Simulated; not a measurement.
Gas-phase electronic energies from the program, PBE0-D4/def2-TZVP geometries. CBS: MP2 limit from def2 TZ/QZ plus the TZ coupled-cluster correction, frozen cores. This one scheme is used for every species. Functionals use def2-TZVPP. One conformer a species, not always the lowest.

`N#C[SiH](Cl)[SiH2]F` + `[AlH2][SH]` → `F[SiH2][S][AlH2]` + `N#C[SiH2]Cl`  (cleavage of the Si–Si bond)

`N#C[SiH](Cl)[SiH2]F`:

```xyz
9

N    -1.891   -1.207   -2.082
C    -0.904   -0.964   -1.538
Si    0.606   -0.525   -0.568
Cl    1.853    0.549   -1.779
Si   -0.150    0.776    1.236
F     1.108    1.143    2.155
H     1.260   -1.799   -0.197
H    -0.759    2.028    0.728
H    -1.122    0.000    2.044
```

`[AlH2][SH]`:

Z-matrix (Å, degrees):
```
Al
S 1 2.181
H 1 1.579 2 116.5
H 1 1.581 2 118.9 3 -180.0
H 2 1.344 1 93.7 3 180.0
```

`F[SiH2][S][AlH2]`:

Cartesian coordinates in Å:
```
F -1.091 -1.292 -1.382
Si -1.120 0.215 -0.846
S -0.766 0.264 1.240
Al 1.373 -0.201 1.220
H -0.087 0.959 -1.601
H -2.477 0.753 -1.082
H 2.101 -0.335 -0.175
H 2.067 -0.362 2.627
```

`N#C[SiH2]Cl`:

```xyz
6

N     1.526    1.057    1.596
C     0.826    0.571    0.821
Si   -0.276   -0.196   -0.444
Cl   -1.789   -1.153    0.522
H     0.529   -1.166   -1.211
H    -0.817    0.888   -1.285
```

```
           level  ΔE (eV)
          revPBE    -0.71
CCSD(T)/def2-SVP    -0.83
```

**Question.** What does CCSD(T)/CBS give? (An estimate is asked.)

**Answer.** Computed: -0.88 eV. The listed levels differ from it by 0.17, 0.05 eV.

Largest T1 diagnostic among the species: 0.012.

At CCSD(T), def2-SVP lies +0.05 eV from the extrapolated value and def2-TZVPP +0.02 eV. From PBE to PBE0 (25 % exact exchange), in def2-TZVPP and without D4, ΔE moves by −0.06 eV. Leaving LDA and LC-ωPBE aside and taking each functional with its dispersion term where it has one, the values, not all of them listed here, spread over 0.17 eV, from ωB97M-V to PBE-D4.

CCSD(T)/CBS has its own doubt, a few kJ/mol and more with outer-core shells, so smaller differences from it don't rank the levels.

Wall times of runs on species here (5 to 9 atoms): CCSD(T)/def2-SVP single point (4 runs), 0.5 to 9 s each; PBE0-D4/def2-TZVPP single point (4 runs), 1.6 to 4.2 s each; LC-wPBE/def2-TZVPP single point (2 runs), 3.5 to 4.1 s each; wB97M-V/def2-TZVPP single point (4 runs), 6.5 to 19 s each; PBE0-D4/def2-TZVP relaxation (4 runs), 9 to 48 s each; PBE0-D4/def2-TZVP vibrational analysis (4 runs), 32 s to 2.9 min each. They ran on 2 to 4 threads of Arm Neoverse V1 (where recorded). Some hosts were shared, so the times are rough. The program was a development build.
